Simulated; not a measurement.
Species: the bromine ion Br4+. Configuration: [Ar] 3d9.5 4s2 4p1 5s0.5 (fractional occupations, a model configuration).

Calculated with a radial shooting solver on a logarithmic mesh with Libxc functionals: Dirac Kohn-Sham, PBEsol, spin-unpolarised, spherical densities, finite nucleus; open shells are shared between the two j in proportion to 2j + 1; Fermi nuclear charge, rms radius 4.1629 fm.

Energy parts (eV):
total: -70717.387
kinetic: 72516.862
electron-nucleus: -168900.505
Hartree: 28070.311
exchange-correlation: -2404.055

Orbitals (lengths in bohr, moments of r in powers of bohr; <r^-3> diverges for s and p1/2; r(max) is where P^2 peaks; r(90%) holds 90 % of the orbital's charge):
| orbital | occ. | eigenvalue (eV) | r(90%) | r(max) | <1/r> | <r^-3> |
|---|---|---|---|---|---|---|
| 1s1/2 | 2 | -13370.88 | 0.0765 | 0.02793 | 35.64 | - |
| 2s1/2 | 2 | -1798.440 | 0.293 | 0.1594 | 7.951 | - |
| 2p1/2 | 2 | -1626.715 | 0.266 | 0.1252 | 7.921 | - |
| 2p3/2 | 4 | -1579.255 | 0.272 | 0.1285 | 7.661 | 1298 |
| 3s1/2 | 2 | -302.1558 | 0.816 | 0.4833 | 2.619 | - |
| 3p1/2 | 2 | -242.3614 | 0.843 | 0.4740 | 2.506 | - |
| 3p3/2 | 4 | -235.4176 | 0.858 | 0.4826 | 2.444 | 191.6 |
| 3d3/2 | 3.8 | -131.5609 | 0.939 | 0.4255 | 2.199 | 24.67 |
| 3d5/2 | 5.7 | -130.4340 | 0.945 | 0.4281 | 2.183 | 23.87 |
| 4s1/2 | 2 | -71.7473 | 2.13 | 1.323 | 0.9134 | - |
| 4p1/2 | 0.333333 | -56.7396 | 2.38 | 1.444 | 0.8173 | - |
| 4p3/2 | 0.666667 | -55.8416 | 2.41 | 1.466 | 0.8041 | 24.99 |
| 5s1/2 | 0.5 | -29.2655 | 4.43 | 3.025 | 0.4250 | - |

The highest occupied level is 5s1/2 at -29.265 eV. The electron density at the nucleus is 4.433e+04 e/bohr^3. The density falls to 0.001 e/bohr^3 at r = 3.74 bohr. Summed over all electrons, <r^2> = 20.48 bohr^2, which gives a Langevin (diamagnetic) susceptibility term of -16.2 x 10^-6 cm^3/mol.

Time and hardware: the calculation behind this took 0.11 s on one thread (processor not recorded).
